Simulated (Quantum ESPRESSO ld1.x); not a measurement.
All-electron atom: Cm46+ in [Kr] 4d10 4f4. All-electron calculation, Dirac Kohn-Sham, PW91, spin-unpolarised, spherical densities, point nucleus; open shells are shared between the two j in proportion to 2j + 1. Program: ld1.x of Quantum ESPRESSO 7.5.

Radial electron density D(r) = 4 pi r^2 rho(r):

```
   r/bohr * D(r) (the largest magnitude, 188, reaches the edge; | marks zero)
 0.001365 |            *
 0.001539 |             *
 0.001736 |               *
 0.001957 |                  *
 0.002207 |                    *
 0.002488 |                       *
 0.002805 |                          *
 0.003163 |                            *
 0.003566 |                               *
  0.00402 |                                  *
 0.004533 |                                     *
 0.005111 |                                       *
 0.005763 |                                         *
 0.006497 |                                           *
 0.007326 |                                            *
  0.00826 |                                            *
 0.009313 |                                           *
   0.0105 |                                          *
  0.01184 |                                         *
  0.01335 |                                       *
  0.01505 |                                      *
  0.01697 |                                      *
  0.01913 |                                      *
  0.02157 |                                        *
  0.02413 |                                           *
  0.02721 |                                              *
  0.03067 |                                                  *
  0.03458 |                                                     *
  0.03899 |                                                      *
  0.04397 |                                                     *
  0.04957 |                                                   *
  0.05589 |                                               *
  0.06302 |                                             *
  0.07105 |                                            *
  0.08011 |                                             *
  0.09032 |                                                *
   0.1018 |                                                   *
   0.1148 |                                                   *
   0.1295 |                                               *
    0.146 |                                        *
   0.1646 |                                *
   0.1856 |                           *
   0.2092 |                         *
   0.2359 |                           *
    0.266 |                             *
   0.2999 |                           *
   0.3381 |                       *
   0.3812 |                *
   0.4298 |         *
   0.4846 |    *
   0.5464 | *
   0.6161 |*
   0.6946 *
   0.7832 *
   0.8831 *
   0.9957 *
```

D(r) has 4 maxima, at r = 0.00806, 0.0396, 0.109, 0.272 bohr, and minima at 0.0170, 0.0699, 0.206 bohr, inside which lie 2.09, 10.89, 29.82 electrons.

Run time: the calculation behind this took 1.5 s (wall time) on one thread (processor not recorded).
